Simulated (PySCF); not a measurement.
Al(All)(Cl)(H) (C3H6AlCl), SMILES [Cl][AlH][CH2]C=C. Atoms are numbered in the order given.

```xyz
11

Al     0.6970     0.0103     0.4353
C     -0.2176    -1.7196     0.1699
C     -0.5857    -1.1284    -1.1434
C      0.2793    -0.8567    -2.1532
H     -1.0719    -1.9948     0.7972
H      0.5220    -2.5310     0.1050
H     -1.6009    -0.7192    -1.2264
H      1.3060    -1.2378    -2.1527
H     -0.0426    -0.3003    -3.0361
Cl    -0.4275     1.6891     1.0846
H      2.2376     0.1617     0.1756
```
Charge 0, spin multiplicity 1.

Geometry optimised at B3LYP-D3(BJ)/def2-SVP. The structure was generated by enumeration; whether it is a known compound was not checked. One conformer was computed; it need not be the lowest.

Computed with M06-2X/def2-TZVP (PySCF).

ESP charges are fitted to the potential on shells at 1.4 to 2.0 van der Waals radii. Atomic charges (e):

```csv
atom,Löwdin,meta-Löwdin,IAO,ESP fit
Al1,[?],0.70,0.88,0.61
C2,[?],-0.50,-0.63,-0.52
C3,-0.20,-0.08,-0.13,0.14
C4,-0.19,-0.28,-0.34,-0.60
H5,0.15,0.13,0.16,0.14
H6,0.16,0.13,0.16,0.17
H7,[?],0.13,0.16,0.11
H8,[?],0.13,0.15,0.23
H9,[?],0.13,0.16,0.22
Cl10,0.25,-0.36,-0.38,-0.30
H11,-0.10,-0.14,-0.20,-0.20
```

Q: Complete the blanks. (Estimate from the structure and the level; the computed values follow.)

A: 
- Al1, Löwdin: -0.17
- C2, Löwdin: -0.34
- H7, Löwdin: 0.16
- H8, Löwdin: 0.14
- H9, Löwdin: 0.13
